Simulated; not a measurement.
Question: These are the eigenvalues of the occupied orbitals of an atom or ion with whole-number occupations (Ry). Method: scalar-relativistic Kohn-Sham, PBE, spin-polarised, spherical densities, finite nucleus; Fermi nuclear charge, rms radius of each element as measured or else 0.836 A^(1/3) + 0.57 fm; computed with a radial shooting solver on a logarithmic mesh with Libxc functionals.

orbital  eigenvalue
1s down   -10215.37
1s up     -10215.37
2s up     -1965.929
2s down   -1965.928
2p up     -1587.780
2p down   -1587.779
3s up     -507.7586
3s down   -507.7290
3p up     -404.5245
3p down   -404.4931
3d up     -324.7697
3d down   -324.7448
4s up     -134.6644
4s down   -134.6457
4p up     -101.0369
4p down   -101.0216
4d up     -70.65992
4d down   -70.64268
4f up     -39.74721
4f down   -39.71923
5s up     -30.78662
5s down   -30.69806
5p up     -20.05454
5p down   -19.94122
5d up      -9.72568
5d down    -9.59378
6s up      -4.31026
6s down    -4.19463
6p up      -1.84164
6p down    -1.76182
5f up      -0.39180
7s up      -0.29864
7s down    -0.28894
5f down    -0.26772

Which element is it, and in what charge state? The configuration may be excited. Open shells, if any, are filled with parallel spins first.

Answer: Z = 99, einsteinium, charge 0: Es in [Rn] 5f11 7s2. The list shows which subshells hold electrons but not how many an open one holds; the 1s level, -5107.7 hartree, gives Z - s = 101.1 by -(Z - s)^2/2, which with screening and relativity narrows Z to a few neighbours, and the depths of the outer levels then fix element, charge and occupations together.

Time and hardware: the run behind this took 0.51 s of wall time on one thread (processor not recorded).
